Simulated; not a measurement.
Species: Cm70+. Configuration: [Ar] 3d8.

Method: Dirac Kohn-Sham, PBE, spin-unpolarised, spherical densities, point nucleus; open shells are shared between the two j in proportion to 2j + 1; computed with a radial shooting solver on a logarithmic mesh with Libxc functionals.

Energy parts (eV):
total: -719646.39
kinetic: 933300.49
electron-nucleus: -1739254.33
Hartree: 95157.94
exchange-correlation: -8850.50

Orbitals (lengths in bohr, moments of r in powers of bohr; r(90%) holds 90 % of the orbital's charge):
| orbital | occ. | eigenvalue (eV) | <1/r> | r(90%) | <r> | <r^2> | small-component weight |
|---|---|---|---|---|---|---|---|
| 1s1/2 | 2 | -133708.4 | 133.4 | 0.0238 | 0.01277 | 0.0002308 | 1.41e-01 |
| 2s1/2 | 2 | -29357.01 | 34.15 | 0.0835 | 0.05263 | 0.003354 | 3.38e-02 |
| 2p1/2 | 2 | -28541.37 | 33.97 | 0.0721 | 0.04237 | 0.002289 | 3.38e-02 |
| 2p3/2 | 4 | -23758.53 | 24.04 | 0.0862 | 0.05306 | 0.003429 | 2.82e-02 |
| 3s1/2 | 2 | -10823.15 | 12.73 | 0.198 | 0.1341 | 0.02070 | 1.23e-02 |
| 3p1/2 | 2 | -10477.38 | 12.60 | 0.189 | 0.1253 | 0.01840 | 1.22e-02 |
| 3p3/2 | 4 | -9285.756 | 9.953 | 0.213 | 0.1427 | 0.02364 | 1.07e-02 |
| 3d3/2 | 3.2 | -8790.279 | 9.819 | 0.188 | 0.1221 | 0.01735 | 1.04e-02 |
| 3d5/2 | 4.8 | -8547.286 | 9.311 | 0.194 | 0.1272 | 0.01870 | 1.01e-02 |
| 4s1/2 | 0 | -5495.267 | 6.285 | 0.370 | 0.2612 | 0.07711 | 5.93e-03 |
| 4p1/2 | 0 | -5344.083 | 6.205 | 0.366 | 0.2550 | 0.07410 | 5.85e-03 |
| 4p3/2 | 0 | -4906.395 | 5.242 | 0.398 | 0.2788 | 0.08834 | 5.32e-03 |

The highest occupied level is 3d5/2 at -8547.3 eV. Summed over all electrons, <r^2> = 0.3435 bohr^2, which gives a Langevin (diamagnetic) susceptibility term of -0.272 x 10^-6 cm^3/mol. The density falls to 0.001 e/bohr^3 at r = 0.48 bohr.

The run behind this took 0.06 s (wall time) on one thread (processor not recorded).
